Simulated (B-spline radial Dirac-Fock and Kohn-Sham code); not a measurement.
What relativity does to the binding energies of Rf¹²⁺

System: the Rf¹²⁺ ion in the configuration [Rn] 5f6 (tabulated as the ground configuration, which this calculation does not bear out).

Both columns are ΔSCF binding energies of the configuration average from a radial finite-basis atomic code: non-relativistic Hartree-Fock with a point nucleus, and Dirac-Fock with a finite nucleus and the Coulomb interaction alone, averaged over the two j levels with weights 2j+1.

```tsv
shell	Hartree-Fock (eV)	Dirac-Fock (eV)	shift (eV)	shift (%)
1s	130525.9	158197.4	+27671.50	+21.20
2s	23576.1	31406.1	+7830.02	+33.21
2p	22882.2	25613.8	+2731.56	+11.94
3s	6439.3	8491.4	+2052.08	+31.87
3p	6092.2	6884.1	+791.91	+13.00
3d	5449.9	5413.1	-36.83	-0.68
4s	1951.4	2538.0	+586.58	+30.06
4p	1782.9	2001.0	+218.05	+12.23
4d	1469.0	1452.2	-16.82	-1.14
4f	1028.7	959.2	-69.48	-6.75
5s	638.2	798.9	+160.67	+25.18
5p	564.0	616.9	+52.93	+9.38
5d	428.6	417.8	-10.71	-2.50
5f	265.3	246.1	-19.24	-7.25
6s	250.0	293.5	+43.54	+17.42
6p	218.9	231.9	+12.95	+5.91
```

Relativity binds 1s, 2s, 2p, 3s, 3p, 4s, 4p, 5s, 5p, 6s, 6p more strongly, among those listed most of all 2s in relative terms, and 3d, 4d, 4f, 5d, 5f more weakly, because the contracted s and p shells screen the nucleus better.
